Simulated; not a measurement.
Results of a calculation; reference values are marked as such.
All-electron atom: the tantalum ion Ta3+ in [Kr] 4d10 4f14 5s2 5p4 5d2 6p2 (not the ground configuration). Code: a radial shooting solver on a logarithmic mesh with Libxc functionals. Model: scalar-relativistic Kohn-Sham, PBEsol, spin-unpolarised, spherical densities, finite nucleus; Fermi nuclear charge, rms radius 5.3507 fm.

Unscreened Slater integrals over Kohn-Sham orbitals (eV).

integral,value
"F0(6p,6p)",8.2564
"F2(6p,6p)",4.5573
"F0(6p,5d)",9.8224
"F2(6p,5d)",3.6827
"G1(6p,5d)",1.6563
"G3(6p,5d)",1.4171
"F0(6p,4f)",10.897
"F2(6p,4f)",1.5183
"G2(6p,4f)",0.40016
"G4(6p,4f)",0.36893
"F0(6p,5p)",10.266
"F2(6p,5p)",2.8521
"G0(6p,5p)",0.55581
"G2(6p,5p)",0.76984
"F0(5d,5d)",14.738
"F2(5d,5d)",7.7986
"F4(5d,5d)",5.2064
"F0(5d,4f)",18.742
"F2(5d,4f)",4.7255
"F4(5d,4f)",2.2936
"G1(5d,4f)",1.9104
"G3(5d,4f)",1.6707
"G5(5d,4f)",1.3041
"F0(5d,5p)",16.643
"F2(5d,5p)",8.3331
"G1(5d,5p)",9.9689
"G3(5d,5p)",6.2027
"F0(4f,4f)",40.005
"F2(4f,4f)",19.240
"F4(4f,4f)",12.115
"F6(4f,4f)",8.7285
"F0(4f,5p)",24.022
"F2(4f,5p)",7.8992
"G2(4f,5p)",3.6000
"G4(4f,5p)",2.8944
"F0(5p,5p)",19.790
"F2(5p,5p)",10.730

Derived for the open shells (J is the average intra-shell exchange parameter used in DFT+U). 5p: J = F2/5 = 2.146 eV. 5d: Racah B = F2/49 - 5 F4/441 = 0.1001 eV, C = 35 F4/441 = 0.4132 eV, C/B = 4.13, F4/F2 = 0.668, J = (F2 + F4)/14 = 0.9289 eV. 6p: J = F2/5 = 0.9115 eV.

Time and hardware: the run behind this needed 0.22 s on one thread (processor not recorded).
